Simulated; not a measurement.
```yaml
crystal:
  periodic: [false, false, false]
  atoms:
    - {symbol: Cu, position_ang: [-0.033022, 0.060314, -0.689315]}
    - {symbol: N, position_ang: [-0.062211, 0.089116, 1.218326]}
    - {symbol: H, position_ang: [-0.492188, 0.945951, 1.561151]}
    - {symbol: H, position_ang: [0.875496, 0.042281, 1.610421]}
    - {symbol: H, position_ang: [-0.593154, -0.690600, 1.599727]}
    - {symbol: O, position_ang: [-0.078847, 0.152486, -2.457399]}
    - {symbol: H, position_ang: [0.383926, -0.599558, -2.842901]}
basis:
  gaussian: {orbitals: 6-31G, fitting: {mean_field: cc-pVTZ-jkfit}}
magnetization: {spin_polarized: true, initial_magnetization: 4}
hamiltonian: {xc: {name: PBE}, dispersion: d3bj}
accuracy: high
scf: {omitted_lower_state_checks: [starts]}
output: {forces: true}
```

```sh
$ dft run in.yaml --threads 4 --pin off --events-out ev --progress --plain --max-ram 3916MiB
```

Shortened log:

```
Functional definition: PBE
  name "PBE"
  cite "Perdew, Burke & Ernzerhof, Phys. Rev. Lett. 77, 3865 (1996) doi:10.1103/PhysRevLett.77.3865"
  parent pbe
  parameter kappa = 0.804
  parameter beta = 0.06672455060314922
  exchange = pbe_x(kappa = kappa, mu = beta*pi^2/3)
  correlation = pbe_c(beta = beta)
these checks for a lower state are left out or cut short: starts
Error: [file] the basis set cc-pVTZ-JKFIT has no functions for Cu
```

The 6-31G sets use Cartesian d functions.

Timing: the run behind this (7 atoms in its input) lasted 0.05 s of wall time on 4 threads of AMD EPYC 9B14. The host was shared with other jobs. The program was a development build.
